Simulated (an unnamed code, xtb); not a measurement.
One start, two levels: [GeO2Cl]−, start shape: trigonal planar.

```xyz
4

Ge    -0.1147     0.0699    -0.0150
O     -0.2021     1.2888    -1.1339
O     -1.4336    -0.2924     0.9203
Cl     1.7504    -1.0663     0.2286
```
Charge -1, spin multiplicity 1.

With GFN2-xTB (xtb 6.7.1) the first stationary point (minimum) lies 23.24 kJ/mol below the start; the intended bonds are there, in a shape that is planar with angles of 112°, 112° and 137°; point group C2v.

Task: What does PBE0/def2-TZVPD, restricted (unnamed code) give from the same start?

Result: The same connectivity: the first stationary point (minimum) lies 28.57 kJ/mol below the start; the intended bonds are there, in a shape that is planar with angles of 110°, 110° and 140°; point group C2v.
Distances (Å): Ge1–O2 1.654, Ge1–O3 1.654, Ge1–Cl4 2.248; angles (°): O2–Ge1–O3 140.1, O2–Ge1–Cl4 110.0, O3–Ge1–Cl4 110.0.  Bonds are judged by distance (1.2 times the sum of covalent radii, 1.32 for bridging hydrogen, 1.5 where pieces are held stiffly; atoms across a flat four-ring of two O, N, S or halogen bridges, and doubly bridged s-block atoms, are not joined).
